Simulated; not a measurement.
The gradient vanishes at this geometry of [AlH3]+.

```xyz
4

Al    -0.1720     0.1120    -0.3455
H      0.6818    -0.4440     1.3698
H     -0.2309     1.6571    -0.0408
H     -0.2790    -1.3251    -0.9835
```
Charge +1, spin multiplicity 2.

Problem. Is this stationary point a minimum or a saddle point for PBE/def2-TZVP, unrestricted? Give the evidence from the Hessian.

Solution. First-order saddle, 168i cm⁻¹. Harmonic wavenumbers (cm⁻¹): 168i, 512, 517, 622, 1897, 1976. The lowest imaginary mode moves mainly H2, H4, H3. Stepping along it and relaxing lowers the energy by 11.85 kJ/mol: it rearranges (formed Al1–H2) (that point against this one: Al–H 1.56/1.68 against 1.58/2.00 Å; sorted bond angles differing by up to 51°, perhaps another electronic state), and the point group is then C2v (minimum). At the final point <S²> = 0.76.
